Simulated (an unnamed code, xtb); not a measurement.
## Two structures of CH2FSi2

Structure a is `F[Si@@H]1C=[Si]1`, a doublet and structure b is a doublet given by its coordinates. Both are isolated molecules in the gas phase, relaxed with PBE0-D3(BJ)/def2-SVP.

a (Å):

```xyz
6

C    -1.1540    0.0469   -0.6922
F     1.5275    0.0756    0.6348
Si   -0.4578   -0.4423   -2.2086
Si    0.5067    0.7429   -0.4401
H     0.8873    2.1774   -0.4492
H    -2.0105    0.0325   -0.0092
```

b (Å):

```xyz
6

C     1.3382    1.1415    0.0596
F     0.0162    1.6767   -2.5695
Si    0.2265    0.7226   -1.2610
Si    2.4749   -0.1229   -0.4320
H     1.1587   -0.4935   -1.7052
H     1.3562    1.9045    0.8380
```

Close contacts (Å): C1–Si3 1.78, C1–Si4 1.77, F2–Si3 1.63, Si3–Si4 2.54, C1–H6 1.09, Si3–H5 1.60, Si4–H5 1.87.

Energies in hartree; the thermal terms are from PBE0-D3(BJ)/def2-SVP harmonic frequencies (ideal gas, rigid rotor, one conformer each, 298.15 K, 1 atm) and include the zero-point energy:

|  | a | b |
| --- | --- | --- |
| E, CCSD(T)/def2-SVP | −716.522287 | −716.515760 |
| E, MP2/def2-SVP | −716.472359 | −716.466160 |
| E, MP2/def2-TZVPP | −716.989498 | −716.982694 |
| zero-point energy | 0.026321 | 0.026396 |
| H(298 K) − E | 0.032398 | 0.032190 |
| G(298 K) − E | −0.002921 | −0.002629 |

Problem. Correct the CCSD(T) difference for the basis set by the MP2 change, then work out ΔE, ΔE₀, ΔH and ΔG for a → b in kJ/mol (1 Eh = 2625.50 kJ/mol) and the equilibrium ratio [b]/[a].

Solution. 1. Differences b − a: CCSD(T) +0.006527, MP2 in the small set +0.006199, MP2 in the large set +0.006804 Eh.
2. ΔE = +0.006527 + (+0.006804 − (+0.006199)) = +0.007132 Eh = +18.73 kJ/mol.
3. ΔE₀ = ΔE + ΔZPE = +0.007132 + (+0.000075) Eh = +18.92 kJ/mol.
4. ΔH = ΔE + (−0.000208) Eh = +18.18 kJ/mol.
5. ΔG = ΔE + (+0.000292) Eh = +19.49 kJ/mol, so ΔS = (ΔH − ΔG)/T = −4.4 J/(mol K).
6. kT = 0.9442 mEh, so K = [b]/[a] = exp(−ΔG/kT) = exp(−7.86) ≈ 3.8 × 10^−4.

Structure a is favoured at this temperature. An error of 4 kJ/mol in ΔG would change K by a factor of 5. Mirror images and further conformers aren't counted.

Other levels gave ΔE = +16.6 (PBE0-D3(BJ)/def2-SVP); +18.4 (HF/def2-SVP); +16.3 (MP2/def2-SVP); +17.1 (CCSD(T)/def2-SVP) kJ/mol. Open shells are spin-unrestricted. The correlated steps freeze 12 core orbitals. Programs: unnamed code.

The unnamed code was a development build.
